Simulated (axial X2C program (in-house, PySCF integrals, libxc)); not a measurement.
# SgH: bond constants with and without spin–orbit coupling

Calculated with an in-house relativistic program for diatomic molecules. Spin-free means the one-electron spin-free X2C Hamiltonian; two-component (2c) means X2C with spin–orbit coupling and atomic mean-field two-electron Coulomb and Gaunt terms, so the difference of the two also holds small scalar two-electron terms. Basis: Sg dyall-cv3z [15s16p12d9f4g], H dyall-v3z [6s2p1d] (cores contracted in-house); Gaussian nuclei, density fitting, unrestricted open shells. Masses: Sg 269 u (mass number), H 1.008 u.

Input:
```json
{"zs": [106, 1], "q": 0, "bas": ["dyall-cv3z", "dyall-v3z"], "levels": ["PBE0", "HF", "LDA"], "cc": true, "r0": 1.75, "thr": -1.0, "nmax": 90, "npts": 10, "nst": 2, "ntry": 6}
```
```bash
python so2c.py task.json out
```

Keys: zs atomic numbers; q charge; bas basis sets; levels methods; cc coupled cluster on or off; r0 starting distance in Å; thr threshold in hartree for freezing inner shells (an s shell follows its p shell); nmax most natural virtual spinors; npts points on the curve; nst determinants followed; ntry starts of the search. HF also brings MP2.

State, spin-free: M_S = 5/2, Λ = 0 (beyond evenly filled blocks: σα, π+α, π-α, δ+α, δ-α); electrons by block: σα: 18, σβ: 17, π+α: 11, π+β: 10, π-α: 11, π-β: 10, δ+α: 6, δ+β: 5, δ-α: 6, δ-β: 5, φ+α: 2, φ+β: 2, φ-α: 2, φ-β: 2. Fragments: Sg + H.

State, 2c: Ω = 1/2 (⟨Sz⟩ = -1.20, ⟨Lz⟩ = 1.70 at PBE0); electrons by block: 1/2: 29, -1/2: 28, 3/2: 16, -3/2: 16, 5/2: 7, -5/2: 7, 7/2: 2, -7/2: 2. Fragments: Sg + H.

```csv
Hamiltonian,level,Re (Å),ωe (cm⁻¹),ωexe (cm⁻¹),De (eV),D0 (eV),k (mdyn/Å),μ (D)
spin-free,PBE0,1.751,1958.7,30.4,2.48,2.36,2.27,-1.56
spin-free,HF,1.785,1899.7,25.8,2.15,2.03,2.13,-1.88
spin-free,MP2,1.754,1976.9,28,2.26,2.14,2.31,n/a
spin-free,CCSD,1.768,1920.0,30.4,2.37,2.25,2.18,n/a
spin-free,CCSD(T),1.768,1915.2,31.3,2.34,2.22,2.17,n/a
spin-free,LDA,1.747,1944.8,32.7,2.72,2.60,2.24,-1.25
2c,PBE0,1.731,1960.4,32.5,2.60,2.48,2.27,-0.95
2c,LDA,1.729,1941.1,34.5,2.80,2.68,2.23,-0.86
```

Correlated methods: 7 electrons correlated (number of frozen shells: Sg 6 s, 5 p, 3 d, 2 f; H none), 275 virtual spin orbitals or spinors in MP2, 82 natural virtuals in coupled cluster.

Dipoles are positive if H is the positive end.

The state is one determinant whose occupation by symmetry is held fixed; it was picked as the lowest of a PBE0 search that is not exhaustive. De is counted from the lowest determinant-based energies of the atoms at the same level, without counterpoise correction. Density functionals use the spin component along the axis (collinear). Coupled cluster ran in a truncated set of natural virtual spinors; the MP2 energy of the rest was added. (T) has no such correction and the atoms are truncated less, which lowers De at CCSD(T) by a hundredth of an eV or more. Other states lie close and PBE0, whose exact exchange favours high spin, may order them wrongly; the determinant shown need not be the ground state. The nearest other spin-free determinant of the search, M_S = 3/2, Λ = 2, lies 0.12 eV up at the distance of the search. The functionals have no current-density term, which raises determinants with orbital currents, atoms included. With several unpaired electrons one determinant need not be a pure state. With the outer-core shells frozen, correlated bond lengths of heavy atoms tend to come out a few hundredths of an ångström too long.

The spin-free and the 2c determinant differ in configuration, so the two halves of the table describe two states.

No reliable constants came from CCSD (2c), CCSD(T) (2c), HF (2c), MP2 (2c): no minimum in range, unconverged points, a curve that is not smooth, a change of character along it, or the two Hamiltonians disagreeing along it.

Rough cost a point (2c) on 1 thread(s) of a shared host, integrals apart: PBE0 3 s, LDA 0.8 s.

The whole task took 3.8 min on 1 thread of Arm Neoverse V2, with other jobs on the host.
